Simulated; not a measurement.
FH$_{7}$OSi$_{3}$, SMILES `F[SiH]([SiH3])O[SiH3]`. The species carries charge 0 and has multiplicity 1.

Cartesian coordinates in Å:
```
F -1.2386 -1.1595 1.7521
Si 0.1315 -0.5572 1.1844
Si -0.0898 1.7764 1.0837
O 0.4065 -1.1868 -0.2863
Si 0.0648 -1.1747 -1.8906
H 1.2102 -1.0311 2.0836
H 1.1546 2.3675 0.5210
H -0.3107 2.3265 2.4477
H -1.2369 2.1499 0.2136
H 1.2809 -1.5950 -2.6265
H -0.3246 0.1978 -2.3095
H -1.0479 -2.1138 -2.1730
```

(1) What are the harmonic wavenumbers in cm⁻¹ at PBE0-D4/def2-TZVP (finite differences of forces, unscaled)? (Best estimate.)

(2) Is this a minimum?

(3) Give the ideal-gas thermochemistry at 298.15 K and 1 bar (rigid rotor, harmonic oscillator; point group C1, symmetry number 1).

Answers

(1) The program gave: 28, 49, 67, 92, 148, 205, 310, 406, 498, 529, 610, 727, 732, 809, 823, 878, 902, 935, 936, 953, 957, 983, 1134, 2214, 2221, 2226, 2229, 2235, 2242, 2248.

(2) Yes, all 30 modes are real.

(3) Zero-point energy 175.4 kJ/mol; H(298) − E = 202.3 kJ/mol; entropy 411.5 J/(mol·K), of which translation 169.2, rotation 119.5, vibration 122.8; G(298) − E = 79.6 kJ/mol. Modes under 100 cm⁻¹ are hindered rotations or soft bends, so the harmonic entropy is rough.

Wall times of runs on this molecule (12 atoms): PBE0-D4/def2-TZVP relaxation, 78 s; PBE0-D4/def2-TZVP vibrational analysis, 3.5 min. They ran on 4 threads of Arm Neoverse V1. The hosts were shared, and the program was a development build.
